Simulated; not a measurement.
Calculated with an electronic-structure code (gas phase, PBE0-D4/def2-TZVP geometries, no zero-point term in ΔE). CBS: MP2 limit from def2 TZ/QZ plus the TZ coupled-cluster correction, frozen cores. This one scheme is used for every species. DFT in def2-TZVPP. One conformer a species, not always the lowest.

Consider the substitution at a C–S bond: `C=CSC(F)(F)F` + `O[Si](O)(O)O` → `C=CO[Si](O)(O)O` + `FC(F)(F)S`.

| level | ΔE (kJ/mol) |
| --- | --- |
| r2SCAN-D4 | 32.6 |
| PBE0 | 31.2 |
| MP2/def2-QZVPP | 40.1 |
| CCSD/CBS(def2) | 32.2 |

Task: What does CCSD(T)/CBS give? (Best estimate.)

Result: the program gave: +34.8 kJ/mol. The listed levels differ from it by -2.2, -3.6, 5.3, -2.6 kJ/mol.

Largest T1 diagnostic among the species: 0.013.

In def2-TZVPP, CCSD(T) changes the Hartree–Fock value by +14.5 kJ/mol (the triples alone add +2.6 kJ/mol) and MP2 changes it by +21.6 kJ/mol.

CCSD(T)/CBS has its own doubt, a few kJ/mol and more with outer-core shells, so smaller differences from it don't rank the levels.

Wall times of runs on species here: PBE0-D4/def2-TZVP vibrational analysis (2 runs), 49 s to 4.1 min each. They ran on 2 threads (processor not recorded). Development build of the program.
